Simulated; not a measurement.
Reactions of C2H9BN2, SMILES `CCNBN`.

Isolated molecules relaxed with PBE0-D4/def2-TZVP; ΔE leaves out vibrations. CCSD(T)/CBS is the MP2 limit (def2-TZVPP, def2-QZVPP) plus CCSD(T) − MP2 in def2-TZVPP, frozen cores. This one scheme is used for every species. Functionals use def2-TZVPP. Triplets are unrestricted, without spin–orbit coupling. For Se outer-core shells are correlated without core-valence functions, which leaves a few kJ/mol of doubt a bond. Scalar relativity is left out up to krypton. Each species was taken in one conformer, which may not be the lowest.

| reaction | ωB97M-V (kJ/mol) |
| --- | --- |
| `CCNBN` + `[SiH3]CBS` → `CB(S)C[SiH3]` + `CNBN` | -39 |
| `CCNBN` → `CNBN` + `[CH2]` (triplet) | 446 |
| `CCNBN` + `C[N](C)[AlH2]` → `CN(C)BN` + `CC[NH][AlH2]` | -4 |
| `CCNBN` → `CCB(N)N` | -56 |
| `CCNBN` + NH₃ → `CCN` + `NBN` | 6 |
| `CCNBN` + `C[SiH2]C` → `C[SiH2]BN` + ethylmethylamine | 189 |
| `CCNBN` + `[SiH3][SeH]` → `NB[Se][SiH3]` + `CCN` | 40 |

Problem. Give the CCSD(T)/CBS values in the same order. (An estimate is asked.)

Solution. The program gave: -38, 444, -6, -57, 8, 185, 34 kJ/mol.

Largest T1 diagnostic: 0.013, for `[SiH3]CBS`.

Wall-clock times of runs on species here: CCSD(T)/def2-TZVPP single point (17 runs), 1 s to 15 min each. They ran on 2 to 4 threads of various AMD EPYC and Arm Neoverse processors (where recorded), plus one NVIDIA H100 GPU for one of the runs. Some shared hosts and GPUs; development build.
